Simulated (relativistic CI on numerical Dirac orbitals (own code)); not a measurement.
Radial Dirac CI calculation of Lr⁴⁺.

Command:

```sh
python run_levels.py task.json out
```

Input:

```
atom Lr  Z=103  charge=4  electrons=99
nucleus A=266  rms_radius_fm=5.9465
hamiltonian dirac-coulomb  breit=on  qed=on  c_scale=1
orbitals kli  potential=per-configuration
slater_scale 1
correlation none
mixing on
grid step=0.0125 r_max=51.9
scf mixing=0.4 start=green max_iterations=73 tolerance=2e-08 node_fill=50
configurations
  [Rn] 5f13
end
```

Output:

```
SCF 1: [Rn] 5f13
 iter      energy (Ha)   residual   last orbital (Ha)
    1    -37599.453182   4.78e+00     -5.58468
    2    -37699.774410   1.65e+00     -3.20769
    3    -37699.595437   5.32e-01     -2.64033
    4    -37702.122136   3.50e-01     -2.66629
    5    -37701.036715   4.50e-02     -2.53789
    6    -37701.299341   1.56e-02     -2.53576
    7    -37701.219216   2.06e-03     -2.53100
    8    -37701.205384   2.84e-03     -2.53215
    9    -37701.220990   5.10e-04     -2.53344
   10    -37701.218910   8.58e-05     -2.53329
   11    -37701.218546   5.08e-06     -2.53324
   12    -37701.218555   1.15e-06     -2.53325
   13    -37701.218550   6.08e-08     -2.53325
   14    -37701.218550   3.19e-08     -2.53325
   15    -37701.218550   6.57e-09     -2.53325
orbital energies (Ha): 5p3/2 -11.9413  5d3/2 -7.4946  5d5/2 -6.8951  6s -4.1672  6p1/2 -3.2197  6p3/2 -2.5332  5f5/2 -2.0214  5f7/2 -1.9336
configuration averages (Ha): Dirac-Coulomb, Breit, QED
  5f13                        -37701.218550   56.708179   41.024718
levels: no., configuration, term, J, E (cm-1), weight
   1 5f13                   2F*  7/2              0.0  1.00
   2 5f13                   2F*  5/2          27610.4  1.00
lowest total energy -37603.539569 Ha
end: converged
```

Against the reference input this run has: node fill of the KLI weights 50. The reference run ends at -37605.411625 Ha with Breit and QED terms. The iteration limit was 73 against 150. This setting is bad on purpose; its numbers may not be properties of the ion.

With so few configurations and no correlation, terms lie too far apart (by 10 to 50 % or more near neutrality), their order can be wrong, and levels of other configurations are missing.

Run time about 0.28 s of CPU on one thread of AMD EPYC 7R43 64-Core (shared host).
